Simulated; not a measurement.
`[F][Ti]([Cl])([Cl])[SeH]` + `C=C(F)Cl` → `C=C(Cl)[SeH]` + `[F][Ti]([F])([Cl])[Cl]` at 298.15 K and 1 bar (formal exchange of groups at the Se–Ti bond).

Isolated molecules relaxed with PBE0-D4/def2-TZVP; ΔE leaves out vibrations. CCSD(T)/CBS is the MP2 limit (def2-TZVPP, def2-QZVPP) plus CCSD(T) − MP2 in def2-TZVPP, frozen cores. For Se, Ti outer-core shells are correlated without core-valence functions, which leaves a few kJ/mol of doubt a bond. Scalar relativity is left out up to krypton. Each species was taken in one conformer, which may not be the lowest.

```
                   species  CCSD(T)/CBS energy (Eh)  H − E (kJ/mol)  S (J/(mol·K))
`[F][Ti]([Cl])([Cl])[SeH]`              -4269.81265            58.1          390.8
                `C=C(F)Cl`               -636.83922           105.6          281.9
            `C=C(Cl)[SeH]`              -2938.35629           123.5          316.8
  `[F][Ti]([F])([Cl])[Cl]`              -1968.32938            40.0          344.7
```

H − E and S are ideal-gas, rigid-rotor, harmonic terms from PBE0-D4/def2-TZVP, for one conformer and one mirror image of each species. 1 Eh = 2625.50 kJ/mol, R = 8.31446 J/(mol·K).

Task: By hand: ΔE, ΔH, ΔS and ΔG.

Result: ΔE = (-2938.35629) + (-1968.32938) − (-4269.81265) − (-636.83922) = -0.03380 Eh = -88.7 kJ/mol. Δ(H − E) = 123.5 + 40.0 − 58.1 − 105.6 = -0.2, so ΔH = -88.9 kJ/mol. ΔS = 316.8 + 344.7 − 390.8 − 281.9 = -11.2 J/(mol·K). ΔG = -88.9 − 298.15 × (-11.2)/1000 = -85.6 kJ/mol.

Task: By hand: the equilibrium constant, and the temperature at which ΔG would vanish if ΔH and ΔS stayed fixed.

Result: log₁₀ K = −ΔG/(RT ln 10) = 15.0. ΔG = 0 at ΔH/ΔS = 7938 K, far beyond where these terms or the molecules hold.

The number of gas molecules stays the same, so ΔS is small and ΔH decides. A doubt of 5 kJ/mol in ΔE shifts log₁₀ K by 0.9 here. Other conformers and mirror images would add mixing entropy, several J/(mol·K) or more a flexible species. These are equilibria of isolated gas molecules and say nothing of rates. Largest T1 diagnostic: 0.024 (customary marks: 0.02 for closed shells, 0.045 for open ones).

Wall times of runs on species here (5 to 7 atoms): PBE0-D4/def2-TZVPP single point (4 runs), 2.5 to 4.4 s each; MP2/def2-QZVPP single point (4 runs), 10 to 31 s each; PBE0-D4/def2-TZVP relaxation (4 runs), 20 to 38 s each; PBE0-D4/def2-TZVP vibrational analysis (4 runs), 73 s to 2.5 min each; CCSD(T)/def2-TZVPP single point (4 runs), 21 s to 4.5 min each. They ran on 2 to 4 threads of various AMD EPYC and Arm Neoverse processors (where recorded). Some hosts were shared, and the program was a development build.
